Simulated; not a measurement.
Reactions of B₂H₆OSi, SMILES `B[SiH](B)O`.

Computed with an electronic-structure code on PBE0-D4/def2-TZVP structures; ΔE is electronic, products minus reactants. CCSD(T)/CBS adds triple-zeta CCSD(T) − MP2 to the extrapolated MP2 energy (def2 sets, frozen cores). This one scheme is used for every species. Double bonds are as drawn, so ΔE can hold a change between cis and trans. DFT in def2-TZVPP. B3LYP here is the variant with VWN-RPA as its local correlation; programs differ in this. One conformer a species, not always the lowest.

```tsv
reaction	ωB97X-V (kcal/mol)	B3LYP-D4 (kcal/mol)	CCSD(T)/CBS(def2) (kcal/mol)
`B[SiH](B)O` + `C=C(N)O` → `BOC(=C)N` + `B[SiH2]O`	-33.6	-35.4	-34.5
`B[SiH](B)O` + `NBCF` → `B[SiH](O)F` + `BCBN`	-64.1	-63.8	-67.0
`B[SiH](B)O` + `N=C(F)C=O` → `B[SiH](O)C=O` + `BC(=N)F`	-4.9	-6.1	-5.9
`B[SiH](B)O` + `O/C=C/[SiH3]` → `B/C=C/O` + `B[SiH](O)[SiH3]`	-16.1	-17.6	-15.6
`B[SiH](B)O` + `CS[SiH3]` → `B[SiH](O)[SiH3]` + `BSC`	-17.6	-18.7	-17.7
`B[SiH](B)O` + `FC/C=C/[SiH3]` → `B/C=C/CF` + `B[SiH](O)[SiH3]`	-11.8	-13.1	-11.6
`B[SiH](B)O` + `NC[SiH2]F` → `B[SiH](O)F` + `B[SiH2]CN`	-2.2	-1.6	-2.1
```

Largest T1 diagnostic: 0.016, for `B[SiH](O)C=O`.

Wall-clock times of runs on species here (7 to 12 atoms): PBE0-D4/def2-TZVPP single point (19 runs), 1.2 to 5.5 s each; PBE0-D4/def2-TZVP vibrational analysis (15 runs), 39 s to 3.7 min each. They ran on 2 to 4 threads of various AMD EPYC, Arm Neoverse and Intel Xeon processors (where recorded). Some hosts were shared, so the times are rough. The program was a development build.
